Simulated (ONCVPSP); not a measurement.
## Before and after: ONCV potential for einsteinium

```json
{
  "Element": "einsteinium (Es)",
  "Generator": "ONCVPSP 4.0.1",
  "Type": "optimised norm-conserving Vanderbilt (ONCV)",
  "Functional": "revPBE",
  "Relativity": "scalar-relativistic",
  "Frozen core": "[Xe] 4f14 5d10",
  "Valence charge": "21",
  "Reference configuration": "5f11 6s2 6p6 7s2",
  "Partial waves": "6s+7s: rc 2.00 bohr, ncon 3, nbas 8, qcut 4.7 1/bohr, 2 projectors; 6p: rc 2.30 bohr, ncon 4, nbas 8, qcut 6.3 1/bohr, 1 projector; d scattering state at 0.3 Ha: rc 1.75 bohr, ncon 3, nbas 7, qcut 5.8 1/bohr, 2 projectors, debl 2.4 Ha; 5f: rc 1.05 bohr, ncon 4, nbas 7, qcut 9.7 1/bohr, 1 projector",
  "Local potential": "polynomial inside 1.05 bohr (lpopt 5, dvloc0 0 Ha)",
  "Core correction": "Teter function, fcfact 5, rcfact 1.8"
}
```

In the d channel the program set the typed energies aside and used 0.050, 2.450 Ha.

All-electron outer shells of the reference configuration (revPBE, scalar-relativistic, ld1.x):

```tsv
shell	level (eV)	outermost node (bohr)	outermost maximum (bohr)
6s	-58.14	0.67	1.17
6p	-24.50	0.77	1.43
5f	-4.50	0.38	0.84
7s	-3.93	1.53	3.25
```

Change: f: qcut 10.8.

Cutoffs: the cutoffs (Ha) at which the residual kinetic energy of the hardest occupied pseudo-wave falls to 1 and 0.1 mHa per electron; they do not see the model core or the augmentation charge, which bear on the density cutoff. Errors are all-electron minus pseudo energies relative to the spin-unpolarised reference configuration.

Task: How do hardness, ghosts and transferability respond?

Result: The potential gets softer (175 Ha and 200 Ha → 159 Ha and 188 Ha); both files keep a bound ghost (p, s); the errors of the 3 common tests hardly move.

```csv
quantity,base,changed
"cutoff, loose",175 Ha,159 Ha
"cutoff, tight",200 Ha,188 Ha
loose cutoff by channel,"s 8.7 Ha, p 11 Ha, f 175 Ha","s 8.7 Ha, p 11 Ha, f 159 Ha"
bound ghosts,"s, p","s, p"
GHOST(+) flags under 300 eV,d at 92.0 eV,d at 92.0 eV
tests with a reliable result,3 of 4,3 of 4
"error for 5f11 6s2 6p6 7s1, meV [ΔE 6.56 eV]",-7.5,-7.5
"error for 5f11 6s2 6p6 7s0, meV [ΔE 18.89 eV]",-37,-37
"error for 5f10 6s2 6p6 7s0, meV [ΔE 45.17 eV]",-65,-65
s: phases at 2.03 bohr within 0.05 rad from the reference energy up to (Ha; the scan ends near 5),4.6,4.6
p: phases at 2.33 bohr within 0.05 rad from the reference energy up to (Ha; the scan ends near 5),0.8,0.8
d: phases at 1.78 bohr within 0.05 rad from the reference energy up to (Ha; the scan ends near 5),3.4,3.4
f: phases at 1.06 bohr within 0.05 rad from the reference energy up to (Ha; the scan ends near 5),to the end of the scan,to the end of the scan
"rms error of d²Exc/dni dnj with the model core, mHa",4.22,4.22
```

 A true bound ghost makes a file unfit for plane-wave use even where its test errors are small: the radial tests pick states by their node count and pass the ghost by.

Cost: of two timed runs behind this, the shorter took 6.7 s of wall time and the longer 6.8 s, on one thread (processor not recorded).
